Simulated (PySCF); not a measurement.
The aim was a calculation of C$_{2}$H$_{3}$O (SMILES [CH]1CO1), doublet, geometry from GFN2-xTB with CCSD/3-21G in PySCF.

Input for PySCF:
```python
from pyscf import gto, scf, cc

mol = gto.M(
    atom='''
C 
O  1 1.353182
C  2 1.427213 1 62.648016
H  1 1.074110 2 122.614621 3 122.984410
H  3 1.085445 2 114.680532 1 -112.715855
H  3 1.082650 5 115.688094 2 137.568304
''',
    basis='3-2g',
    spin=1,
    verbose=3,
)

mf = scf.UHF(mol)
mf.kernel()

mycc = cc.CCSD(mf)
mycc.kernel()
print('E(CCSD) = %.10f' % mycc.e_tot)
mf.analyze()
```

It wrote (shortened):

```
Traceback (most recent call last):
  File "site-packages/pyscf/gto/basis/__init__.py", line 695, in load
  File "site-packages/basis_set_exchange/api.py", line 213, in get_basis
  File "site-packages/basis_set_exchange/api.py", line 84, in _get_basis_metadata
KeyError: 'Basis set 3-2g does not exist'

During handling of the above exception, another exception occurred:

Traceback (most recent call last):
  File "input.py", line 3, in <module>
  File "site-packages/pyscf/gto/mole.py", line 119, in M
  File "site-packages/pyscf/gto/mole.py", line 2563, in build
  File "site-packages/pyscf/gto/mole.py", line 458, in format_basis
  File "site-packages/pyscf/gto/mole.py", line 493, in converter
  File "site-packages/pyscf/gto/mole.py", line 486, in load
  File "site-packages/pyscf/gto/basis/__init__.py", line 698, in load
pyscf.lib.exceptions.BasisNotFoundError: 3-2g
```

Question: What went wrong, and how is it mended?

Answer: The basis name is misspelt as 3-2g. The run stops with an error: `pyscf.lib.exceptions.BasisNotFoundError: 3-2g`. Mend: type 3-21G.
```diff
 ''',
-    basis='3-2g',
+    basis='3-21g',
     spin=1,
```
The mended run converges to -151.66058 Eh.
